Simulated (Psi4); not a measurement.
Intended: SSi, triplet, geometry from GFN2-xTB (the spin is typed, not shown lowest), HF/aug-cc-pVDZ (Psi4).

Here is a job for Psi4.
```
memory 2 GB

molecule {
0 3
  Si   -0.00000000   -0.00000000   -1.11967259
  S     0.00000000    0.00000000    0.97971351
}

set basis aug-cc-pvdz
set reference uhf

single_point('scf')
print_variables()
```

It wrote (shortened):

```
Traceback (most recent call last):
  File "psi4", line 375, in <module>
  File "<string>", line 23, in <module>

NameError: name 'single_point' is not defined

Printing out the relevant lines from the Psithon --> Python processed input file:
      S     0.00000000    0.00000000    0.97971351
    """)
    core.IO.set_default_namespace("")
    core.set_global_option("BASIS", "aug-cc-pvdz")
    core.set_global_option("REFERENCE", "uhf")
--> single_point('scf')
    print_variables()

!-------------------------------------!
!                                     !
!  name 'single_point' is not defined !
!                                     !
!-------------------------------------!
```

Task: Why isn't this the intended calculation, and what should change?

Result: The driver's name is misspelt. The program stops before any SCF cycle: `NameError: name 'single_point' is not defined`. Mend: energy(...).
```diff
-single_point('scf')
+energy('scf')
 print_variables()
```
The mended run converges to -686.38180 Eh.
